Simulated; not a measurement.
Values are calculated unless marked as measured or tabulated.
Neutral curium, 96 electrons, occupied as [Rn] 5f7 6d1 7d2 (not the ground configuration).

Code: a radial shooting solver on a logarithmic mesh with Libxc functionals. Model: non-relativistic Kohn-Sham, r2SCAN, spin-polarised, spherical densities, point nucleus; open shells are filled with parallel spins first (spin-orbit coupling, left out, can overturn this in heavy ions); meta-GGA in the generalised Kohn-Sham scheme; relativity is left out, which matters for an element this heavy.

Energy parts (hartree):
| part | energy |
|---|---|
| total | -28397.4751 |
| kinetic | 28392.0338 |
| electron-nucleus | -67342.6483 |
| Hartree | 11020.6119 |
| exchange-correlation | -467.4725 |

Orbitals (lengths in bohr, moments of r in powers of bohr; r(max) is where P^2 peaks):
orbital  occ.  eigenvalue (hartree)   r(max)   <1/r>
1s up       1             -4037.195  0.01046   95.43
1s down     1             -4037.195  0.01046   95.43
2s up       1             -707.7450  0.05650   22.68
2s down     1             -707.7423  0.05650   22.68
2p up       3             -685.5026  0.04372   22.72
2p down     3             -685.5008  0.04372   22.72
3s up       1             -181.4848   0.1522   8.975
3s down     1             -181.4180   0.1522   8.976
3p up       3             -170.5294   0.1425   8.934
3p down     3             -170.4693   0.1425   8.935
3d up       5             -150.0851   0.1110   8.882
3d down     5             -150.0428   0.1110   8.883
4s up       1             -47.24600   0.3299   4.107
4s down     1             -47.23704   0.3300   4.106
4p up       3             -42.08521   0.3263   4.028
4p down     3             -42.07282   0.3264   4.027
4d up       5             -32.46252   0.3134   3.878
4d down     5             -32.44085   0.3135   3.877
4f up       7             -19.12268   0.2642   3.654
4f down     7             -19.07760   0.2644   3.653
5s up       1             -10.69920   0.6729   1.916
5s down     1             -10.49613   0.6707   1.928
5p up       3              -8.64138   0.6912   1.828
5p down     3              -8.42696   0.6885   1.840
5d up       5              -5.01428   0.7357   1.634
5d down     5              -4.78018   0.7322   1.644
5f up       7              -0.82080   0.8733   1.187
5f down     0              -0.59014   0.8712   1.167
6s up       1              -1.73773    1.433  0.8211
6s down     1              -1.59666    1.455  0.7950
6p up       3              -1.14982    1.564  0.7305
6p down     3              -1.03446    1.593  0.7056
6d up       1              -0.31761    2.031  0.5096
6d down     0              -0.23296    2.077  0.4969
7s up       0              -0.23828    3.608  0.3008
7p up       0              -0.14145    4.477  0.2306
7d up       2              -0.04521    7.461  0.1442

The highest occupied level is 7d up at -1.230 eV. The configuration is held as typed, so some empty levels lie below it. The electron density at the nucleus is 6.395e+05 e/bohr^3. Spin moment in Bohr magnetons: 10.

The run behind this took 0.35 s of wall time on one thread (processor not recorded).
